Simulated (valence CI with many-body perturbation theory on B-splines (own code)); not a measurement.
The numbers below are computed, except where a source is named.
Th LXXVII: what each term of the Hamiltonian does

Level of theory: valence CI with perturbative core correlation (CI+MBPT): four valence electrons over a frozen Dirac-Fock core [Ne], radial functions for each j: 11 s, 11 p, 9 d, 7 f, 5 g, 2 h, 1 i, with the one-electron correlation potential Σ1 (screened to all orders), the two-electron term Σ2, the three-electron term Σ3, Breit, model QED; selected single and double excitations, second order for the rest (own B-spline code, finite nucleus).

No measured spectrum was set against this ion. As an estimate, large intervals hold to a few tenths of a per cent, small ones and those within an open d or f shell to about a per cent.

Each rung adds one term. CI alone is the Dirac-Coulomb CI over the frozen core; QED comes last and gives the full result, which names the levels. Energies are above (3s^2 3p1/2^2) J=0 on the same rung, in × 10³ cm⁻¹.

Levels are named by their leading jj configuration (3d3/2^4 stands for four electrons in 3d with j = 3/2), which in mixed levels can hold well under half, so a name can repeat and another be missing. Letters in brackets count levels of one name in rising energy.

```csv
Level,CI alone,Σ1,Σ2,Σ3,Breit,QED,Full
(3s^2 3p1/2 3p3/2) J=1,7503.2,+2.72,+1.96,+0.08,-87.49,+4.41,7424.9
(3s^2 3p1/2 3p3/2) J=2,7602.5,+2.72,+1.65,-0.07,-95.26,+4.35,7515.9
(3s 3p1/2^2 3p3/2) J=2,9417.0,+0.02,+1.00,+0.58,-25.94,-68.45,9324.2
(3s 3p1/2^2 3p3/2) J=1,9670.0,+0.06,-0.83,+0.20,-37.66,-55.37,9576.4
(3s^2 3p1/2 3d3/2) J=2,9818.4,+0.21,-0.34,-0.64,-103.05,-14.50,9700.1
(3s^2 3p1/2 3d3/2) J=1,10319,+0.17,-6.69,-1.51,-76.71,-28.42,10206
(3s^2 3p1/2 3d5/2) J=2,11672,+2.30,-2.87,-1.25,-130.30,-10.44,11529
(3s^2 3p1/2 3d5/2) J=3,11705,+2.33,-1.95,-1.35,-143.50,-9.74,11551
(3s 3p1/2^2 3d3/2) J=1,11764,-2.51,-1.86,-0.43,-24.09,-87.86,11647
(3s 3p1/2^2 3d3/2) J=2,11851,-2.50,-2.17,-0.67,-30.05,-87.85,11728
(3s 3p1/2^2 3d5/2) J=3,13587,-0.40,-3.68,-0.94,-69.75,-83.93,13428
(3s 3p1/2^2 3d5/2) J=2,13730,-0.41,-3.95,-1.41,-64.41,-84.11,13576
(3s^2 3p3/2^2) J=2,15180,+5.42,+3.63,-0.10,-175.60,+8.00,15021
(3s^2 3p3/2^2) J=0,15381,+5.42,+3.12,-0.32,-166.60,+7.91,15230
(3s 3p1/2 3p3/2^2) J=2 [a],16796,+2.72,+4.26,+0.62,-110.55,-62.84,16630
(3s 3p1/2 3p3/2^2) J=3,17016,+2.75,+2.95,+0.44,-125.23,-62.77,16834
(3s 3p1/2 3p3/2^2) J=0,17090,+2.75,+3.70,+0.36,-112.27,-54.84,16929
(3s 3p1/2 3p3/2^2) J=2 [b],17248,+2.79,+1.15,+0.16,-138.87,-45.17,17068
(3s 3p1/2 3p3/2^2) J=1 [a],17265,+2.76,+1.21,+0.15,-125.83,-51.35,17092
(3s 3p1/2 3p3/2^2) J=1 [b],17399,+2.75,-1.42,+0.06,-107.13,-65.09,17228
(3s^2 3p3/2 3d3/2) J=3,17716,+2.93,-1.45,-1.21,-190.18,-12.04,17514
(3s^2 3p3/2 3d3/2) J=1,17795,+2.89,-3.68,-1.06,-162.98,-24.69,17606
(3s^2 3p3/2 3d3/2) J=0,17794,+2.91,-2.84,-1.13,-160.82,-20.82,17612
(3s^2 3p3/2 3d3/2) J=2,17809,+2.86,-4.77,-1.06,-157.28,-32.91,17616
(3s 3p1/2 3p3/2 3d3/2) J=2 [a],18971,+0.19,+2.64,+0.33,-106.03,-89.20,18779
(3s 3p1/2 3p3/2 3d3/2) J=0 [a],19018,+0.21,+3.05,+0.07,-103.13,-84.72,18833
(3s 3p1/2 3p3/2 3d3/2) J=1 [a],19050,+0.21,+2.33,-0.08,-112.27,-83.51,18857
(3s^2 3p3/2 3d5/2) J=4,19113,+5.04,+1.97,-0.69,-226.57,-5.96,18887
(3s 3p1/2 3p3/2 3d3/2) J=3 [a],19126,+0.22,+2.04,-0.12,-127.00,-83.28,18917
(3s^2 3p3/2 3d5/2) J=2,19219,+5.02,+0.02,-0.91,-218.86,-6.59,18998
(3p1/2^2 3p3/2^2) J=2,19240,+0.17,-1.23,+0.31,-80.59,-112.45,19046
```

The middle columns are the shifts that each term adds.

(1) How does the ionisation energy move along the ladder, and which term matters most?

Answers

(1) CI alone 10810, + Σ1 10812, + Σ2 10812, + Σ3 10812, + Breit 10790, + QED 10789 eV. The largest step is Breit, -22 eV. NIST lists 10790 ± 110 eV (theoretical).

Run time: the run behind this took 3.4 min on one thread of Arm Neoverse V1. The host was shared with other jobs.
